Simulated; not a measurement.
Reaction (isomerisation): `[GeH3][N]1C=C1` → `N=[C]1[CH2][GeH2]1`

Calculated with an electronic-structure code (gas phase, PBE0-D4/def2-TZVP geometries, no zero-point term in ΔE). CBS: MP2 limit from def2 TZ/QZ plus the TZ coupled-cluster correction, frozen cores. DFT in def2-TZVPP. For Ge outer-core shells are correlated without core-valence functions, which leaves a few kJ/mol of doubt a bond. Scalar relativity is left out up to krypton. Each species was taken in one conformer, which may not be the lowest.

**Question.** Is it downhill or uphill in electronic energy at CCSD(T)/CBS, and by how much? (An estimate is asked.)

**Answer.** Computed: Downhill: ΔE = -156.6 kJ/mol.

**Question.** What do these levels give: PBE-D4, BLYP-D4, r2SCAN, BHLYP, HF/def2-TZVPP, HF/CBS(def2)? (An estimate is asked.)

**Answer.** Computed: PBE-D4 -166.1, BLYP-D4 -157.5, r2SCAN -166.5, BHLYP -159.8, HF/def2-TZVPP -148.6, HF/CBS(def2) -146.7 kJ/mol.

Largest T1 diagnostic among the species: 0.013.

In def2-TZVPP, CCSD(T) changes the Hartree–Fock value by −8.4 kJ/mol (the triples alone add −0.2 kJ/mol) and MP2 changes it by −6.6 kJ/mol. Leaving LDA and LC-ωPBE aside and taking each functional with its dispersion term where it has one, the values, not all of them listed here, spread over 13.2 kJ/mol, from HSE06-D4 to ωB97X-V. LDA lies −8.2 kJ/mol from PBE without D4.

Wall-clock times of runs on species here (9 atoms): BLYP-D4/def2-TZVPP single point (2 runs), 2.2 to 2.3 s each; LC-wPBE/def2-TZVPP single point (2 runs), 2.9 s each; PBE0-D4/def2-TZVP relaxation (2 runs), 22 to 26 s each; PBE0-D4/def2-TZVP vibrational analysis (2 runs), 2.4 min each. They ran on 2 threads of AMD EPYC 7B13 or Arm Neoverse V2. The hosts were shared with other jobs. The program was a development build.
